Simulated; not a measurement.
Isolated molecules relaxed with PBE0-D4/def2-TZVP; ΔE leaves out vibrations. CBS: MP2 limit from def2 TZ/QZ plus the TZ coupled-cluster correction, frozen cores. Functionals use def2-TZVPP. For Ge outer-core shells are correlated without core-valence functions, which leaves a few kJ/mol of doubt a bond. Scalar relativity is left out up to krypton. Each species was taken in one conformer, which may not be the lowest.

`[OH][Ge]([Cl])([Cl])[Cl]` + `CCCC(C)C` → `[CH3][Ge]([Cl])([Cl])[Cl]` + `CC(C)CCO`  (formal exchange of groups at a Ge–O bond)

Problem. Is it downhill or uphill in electronic energy at CCSD(T)/CBS, and by how much? (An estimate is asked.)

Solution. The calculation gave: Uphill: ΔE = +63.4 kJ/mol.

Problem. What do these levels give: PBE0-D4, r2SCAN, HF/def2-TZVPP, CCSD/def2-TZVPP, CCSD(T)/def2-TZVPP, HF/def2-QZVPP? (Best estimate.)

Solution. The program gave: PBE0-D4 58.4, r2SCAN 62.3, HF/def2-TZVPP 63.8, CCSD/def2-TZVPP 64.4, CCSD(T)/def2-TZVPP 64.8, HF/def2-QZVPP 65.0 kJ/mol.

Largest T1 diagnostic among the species: 0.010.

Wall-clock times of runs on species here: PBE0-D4/def2-TZVP vibrational analysis (2 runs), 1.9 to 2.7 min each. They ran on 4 threads of Arm Neoverse V1. Shared hosts; development build.
